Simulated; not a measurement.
Species: Fm. Configuration: [Rn] 5f12 7s2. Method: scalar-relativistic Kohn-Sham, r2SCAN, spin-polarised, spherical densities, finite nucleus; open shells are filled with parallel spins first (spin-orbit coupling, left out, can overturn this in heavy ions); meta-GGA in the generalised Kohn-Sham scheme; Fermi nuclear charge, rms radius 5.89 fm (estimated from 0.836 A^(1/3) + 0.57 fm); computed with a radial shooting solver on a logarithmic mesh with Libxc functionals. Some entries of the table are withheld. Estimate them.

| orbital | occ. | eigenvalue (eV) | r(max) (bohr) |
|---|---|---|---|
| 1s down | 1 | -142711.0 | 0.006917 |
| 1s up | 1 | -142711.0 | 0.006917 |
| 2s up | 1 | -27616.01 | 0.04224 |
| 2s down | 1 | -27616.01 | 0.04224 |
| 2p up | 3 | -22195.43 | 0.03707 |
| 2p down | 3 | -22195.42 | 0.03707 |
| 3s up | 1 | -7169.608 | 0.1203 |
| 3s down | 1 | -7169.195 | 0.1203 |
| 3p up | 3 | -5689.070 | 0.1252 |
| 3p down | 3 | -5688.627 | 0.1252 |
| 3d up | 5 | -4563.132 | 0.1029 |
| 3d down | 5 | -4562.792 | 0.1029 |
| 4s up | 1 | -1920.032 | 0.2669 |
| 4s down | 1 | -1919.846 | 0.2669 |
| 4p up | 3 | -1436.811 | 0.2892 |
| 4p down | 3 | -1436.704 | 0.2892 |
| 4d up | 5 | -1005.611 | 0.2917 |
| 4d down | 5 | -1005.469 | 0.2917 |
| 4f up | 7 | -570.2930 | 0.2500 |
| 4f down | 7 | -569.9608 | 0.2501 |
| 5s up | 1 | -441.6594 | 0.5446 |
| 5s down | 1 | -440.5777 | 0.5442 |
| 5p up | 3 | -287.9114 | 0.6092 |
| 5p down | 3 | -286.4198 | 0.6086 |
| 5d up | 5 | -140.1643 | 0.6783 |
| 5d down | 5 | -138.4167 | 0.6775 |
| 6s up | 1 | (1) | 1.143 |
| 6s down | 1 | (2) | 1.145 |
| 6p up | 3 | -26.2320 | (3) |
| 6p down | 3 | -25.4407 | (4) |
| 5f up | 7 | -5.8690 | 0.8227 |
| 5f down | 5 | -4.3139 | 0.8236 |
| 7s up | 1 | (5) | 3.259 |
| 7s down | 1 | (6) | 3.297 |

Answer. 
(1) 6s up eigenvalue (eV): -61.8609
(2) 6s down eigenvalue (eV): -60.5684
(3) 6p up r(max) (bohr): 1.394
(4) 6p down r(max) (bohr): 1.400
(5) 7s up eigenvalue (eV): -4.1696
(6) 7s down eigenvalue (eV): -4.0880

Time and hardware: the calculation behind this took 0.42 s of wall time on one thread (processor not recorded).
